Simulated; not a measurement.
Results of a calculation; reference values are marked as such.
The zirconium ion Zr+, 39 electrons, occupied as [Kr] 4d2 5s1.

Code: a radial shooting solver on a logarithmic mesh with Libxc functionals. Model: scalar-relativistic Kohn-Sham, LDA (Slater exchange, Perdew-Wang correlation), spin-polarised, spherical densities, point nucleus; open shells are filled with parallel spins first (spin-orbit coupling, left out, can overturn this in heavy ions).

Energy parts (Ry):
part                        energy
total                  -7188.73876
kinetic                 7389.40508
electron-nucleus      -17298.85612
Hartree                 2940.29572
exchange-correlation    -219.58344

Orbitals (lengths in bohr, moments of r in powers of bohr; <r^-3> diverges for s and p1/2; r(max) is where P^2 peaks; r(90%) holds 90 % of the orbital's charge):
| orbital | occ. | eigenvalue (Ry) | <r^4> | <r^-3> | r(90%) | r(max) |
|---|---|---|---|---|---|---|
| 1s up | 1 | -1308.701 | 8.905e-06 | - | 0.0664 | 0.02417 |
| 1s down | 1 | -1308.699 | 8.905e-06 | - | 0.0664 | 0.02417 |
| 2s up | 1 | -181.7977 | 0.001681 | - | 0.252 | 0.1371 |
| 2s down | 1 | -181.7855 | 0.001681 | - | 0.252 | 0.1371 |
| 2p up | 3 | -162.3013 | 0.001205 | 2151 | 0.231 | 0.1095 |
| 2p down | 3 | -162.2918 | 0.001205 | 2151 | 0.231 | 0.1095 |
| 3s up | 1 | -30.15785 | 0.09137 | - | 0.680 | 0.4087 |
| 3s down | 1 | -30.14797 | 0.09130 | - | 0.680 | 0.4087 |
| 3p up | 3 | -23.80809 | 0.1027 | 346.3 | 0.702 | 0.4025 |
| 3p down | 3 | -23.79741 | 0.1026 | 346.3 | 0.701 | 0.4025 |
| 3d up | 5 | -13.35107 | 0.1223 | 45.06 | 0.729 | 0.3466 |
| 3d down | 5 | -13.33709 | 0.1219 | 45.07 | 0.729 | 0.3467 |
| 4s up | 1 | -4.52933 | 4.287 | - | 1.78 | 1.076 |
| 4s down | 1 | -4.45450 | 4.198 | - | 1.77 | 1.074 |
| 4p up | 3 | -2.91612 | 7.530 | 45.53 | 2.04 | 1.179 |
| 4p down | 3 | -2.82975 | 7.292 | 46.33 | 2.03 | 1.174 |
| 4d up | 2 | -0.79028 | 59.58 | 2.605 | 3.43 | 1.604 |
| 5s up | 1 | -0.78917 | 236.5 | - | 4.85 | 2.957 |
| 4d down | 0 | -0.67478 | 63.62 | 2.696 | 3.46 | 1.579 |
| 5s down | 0 | -0.67403 | 286.8 | - | 5.10 | 3.003 |
| 5p up | 0 | -0.50032 | 549.4 | 4.752 | 5.99 | 3.610 |
| 5p down | 0 | -0.41264 | 772.8 | 3.787 | 6.54 | 3.799 |
| 6s up | 0 | -0.22065 | 6440 | - | 11.0 | 7.111 |
| 6s down | 0 | -0.20075 | 8410 | - | 11.8 | 7.599 |
| 5d up | 0 | -0.17363 | 5460 | 0.3104 | 10.7 | 6.154 |
| 5d down | 0 | -0.15142 | 8573 | 0.2169 | 11.9 | 6.868 |
| 4f up | 0 | -0.07740 | 48020 | 0.002564 | 18.6 | 9.277 |
| 4f down | 0 | -0.07151 | 80540 | 0.001262 | 21.1 | 11.58 |

The highest occupied level is 5s up at -10.737 eV. The density falls to 0.001 e/bohr^3 at r = 4.45 bohr. Spin moment in Bohr magnetons: 3.

Run time: the run behind this needed 0.18 s (wall time) on one thread (processor not recorded).
